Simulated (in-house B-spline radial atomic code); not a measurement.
A radial electron density 4πr²n(r) was computed for an atom or ion in its tabulated ground configuration with a B-spline radial code for spherical atoms; method: Dirac-Kohn-Sham HSE06, spherical fractional occupations, exact exchange averaged over the configuration. Columns: r (bohr), 4πr²n(r) (electrons per bohr), bar.

```
0.000185    7.145 #
0.000233     9.93 ##
0.000294    13.61 ###
0.000371    18.41 ####
0.000467    24.53 #####
0.000589    32.39 #######
0.000742    42.23 ########
0.000936    54.49 ###########
 0.00118    69.32 ##############
 0.00149    86.93 #################
 0.00187    106.4 #####################
 0.00236    127.9 ##########################
 0.00298    149.6 ##############################
 0.00375    168.7 ##################################
 0.00473    182.8 #####################################
 0.00596    188.9 ######################################
 0.00751    185.8 #####################################
 0.00947    175.2 ###################################
  0.0119    163.6 #################################
   0.015      160 ################################
   0.019    172.3 ###################################
  0.0239    196.2 #######################################
  0.0301    215.4 ###########################################
   0.038    211.6 ##########################################
  0.0478    189.2 ######################################
  0.0603    179.6 ####################################
   0.076    201.7 #########################################
  0.0958    219.1 ############################################
   0.121    189.1 ######################################
   0.152    151.3 ##############################
   0.192    159.4 ################################
   0.242    165.8 #################################
   0.305    117.9 ########################
   0.384    72.23 ###############
   0.484    66.59 #############
    0.61    62.45 #############
   0.769    44.42 #########
   0.969    27.99 ######
    1.22    17.25 ###
    1.54    10.02 ##
    1.94    5.749 #
    2.45    3.287 #
    3.08    1.708 
    3.89   0.6761 
     4.9   0.1913 
    6.17  0.03602 
    7.78 0.003923 
    9.81 0.0002318
```

Which atom or ion is it?
A. Sg
B. Hs+
C. Mt
D. Hs

D. The area under the curve, ∫4πr²n dr = ∫r·4πr²n d(ln r) on this logarithmic grid, is 108 electrons, which only this option has. The configuration is [Rn] 5f14 6d6 7s2.

Cost: the run behind this took 11 s of wall time on one thread (processor not recorded).
